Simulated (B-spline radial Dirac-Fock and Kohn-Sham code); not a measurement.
## Form factor and incoherent scattering function of Sn²³⁺

System: tin as Sn²³⁺, 1s2 2s2 2p6 3s2 3p6 3d9.

Calculated with a radial atomic solver, using Dirac-Fock orbitals of the configuration average with a finite nucleus. f₀ is the Fourier transform of the spherical electron density, S the Waller-Hartree incoherent function, and s = sin θ/λ.

```csv
s (Å⁻¹),f₀,S
0,27.000,0.000
0.09,26.877,0.105
0.11,26.816,0.157
0.13,26.744,0.218
0.15,26.659,0.290
0.18,26.511,0.415
0.22,26.275,0.615
0.26,25.995,0.851
0.32,25.498,1.267
0.38,24.916,1.750
0.46,24.023,2.482
0.55,22.889,3.402
0.66,21.364,4.616
0.8,19.305,6.226
0.96,16.939,8.047
1.15,14.311,10.069
1.38,11.607,12.223
1.66,9.147,14.398
2,7.235,16.487
2.4,5.969,18.382
2.89,5.062,20.149
3.47,4.238,21.718
4.17,3.341,23.074
```

f₀ starts at the number of electrons, 27, and has fallen to half at s ≈ 1.22 Å⁻¹. The sum of ⟨r²⟩ over the electrons is 2.072 bohr².
